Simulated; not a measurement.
Someone proposes this structure and relaxes it. GaCl(OH)2, start shape: pyramidal, angles summing to 284°.

```xyz
6

Ga     0.0429     0.0000     1.1131
Cl     1.9328     0.0000    -0.0679
O     -0.7502     1.3737     0.1219
H     -0.2376     1.6747    -0.6445
O     -0.7502    -1.3737     0.1219
H     -0.2376    -1.6747    -0.6445
```
Charge 0, spin multiplicity 1.

Question: Does this structure survive relaxation with PBE/def2-TZVP, restricted, and what comes out?

Answer: After 11 energy evaluations the energy has fallen by 2.68 eV and the intended bonds are there, in a shape that is trigonal planar. The end point (C2v): minimum.

Final distances Ga1–Cl2 2.158 Å, Ga1–O3 1.787 Å, Ga1–O5 1.787 Å; angles at Ga1 118, 121, 121°.

Bonds are judged by distance (1.2 times the sum of covalent radii, 1.32 for bridging hydrogen, 1.5 where pieces are held stiffly; atoms across a flat four-ring of two O, N, S or halogen bridges, and doubly bridged s-block atoms, are not joined).
